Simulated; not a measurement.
Cost and result up the ladder for fac-Cr(NCMe)3(CO)3 (C9H9CrN3O3) (25 atoms). The state is a singlet with charge 0. Geometry: r2SCAN-D4/def2-SVP.

```
atom   x (Å)   y (Å)   z (Å)
  C1   0.540  -1.120   2.298
  C2   1.323  -1.635   3.404
  C3  -2.451   0.561  -1.351
  C4   0.573  -1.397  -2.136
  C5   1.370  -2.048  -3.156
  C6  -2.472   0.719   1.231
  C7   0.388   2.584  -0.155
  C8   1.096   3.846  -0.225
  C9  -2.365  -1.594   0.078
Cr10  -1.366  -0.058  -0.008
 N11  -0.133  -0.721   1.435
 N12  -0.112  -0.893  -1.340
 N13  -0.227   1.596  -0.101
 O14  -3.147   0.951  -2.199
 O15  -3.181   1.210   2.013
 O16  -3.007  -2.564   0.132
 H17   1.136  -2.712   3.536
 H18   1.050  -1.119   4.338
 H19   2.399  -1.488   3.226
 H20   1.176  -1.596  -4.142
 H21   1.118  -3.119  -3.213
 H22   2.444  -1.956  -2.936
 H23   0.809   4.493   0.619
 H24   0.852   4.371  -1.162
 H25   2.186   3.690  -0.188
```

The program on 2 threads of AMD EPYC 7R13 on a shared host and a share (18 GiB) of an NVIDIA H100 80GB HBM3. Times are rough, and most runs start from the orbitals of an earlier one. No level here is sound enough to serve as a yardstick. Binding counts from free atoms at the same level (C triplet, Cr septet, N quartet, O triplet, H doublet; other spins of the atoms weren't run), without zero-point energy or a counterpoise term.

Single mean-field runs in def2-TZVP are fitted with def2-universal-jkfit. No other spin state of charge 0 was run.

Run but left out: HF/STO-3G (restricted singlet, unstable in another Hartree–Fock run and untested here); MP2/def2-TZVP, CCSD(T)/def2-SVP (restricted singlet, unstable towards broken spin symmetry).

```tsv
level	functions	wall time
PBE-D4/def2-SVP	286	5.5 s
PBE-D4/def2-TZVP (with forces)	564	6.5 s
r2SCAN-D4/def2-TZVP	564	6.5 s
PBE0-D4/def2-SVP	286	7 s
PBE0-D4/def2-TZVP	564	8 s
B97M-V/def2-TZVP	564	11 s
```

Task: Estimate what each level gives for the binding energy per atom (eV).

Result: 
```csv
level,binding energy per atom (eV),remarks
PBE-D4/def2-SVP,5.11,restricted SCF unstable in HF
PBE-D4/def2-TZVP (with forces),5.05,restricted SCF unstable in HF
r2SCAN-D4/def2-TZVP,4.80,restricted SCF unstable in HF
PBE0-D4/def2-SVP,4.84,restricted SCF unstable in HF
PBE0-D4/def2-TZVP,4.78,restricted SCF unstable in HF
B97M-V/def2-TZVP,4.76,restricted SCF unstable in HF
```
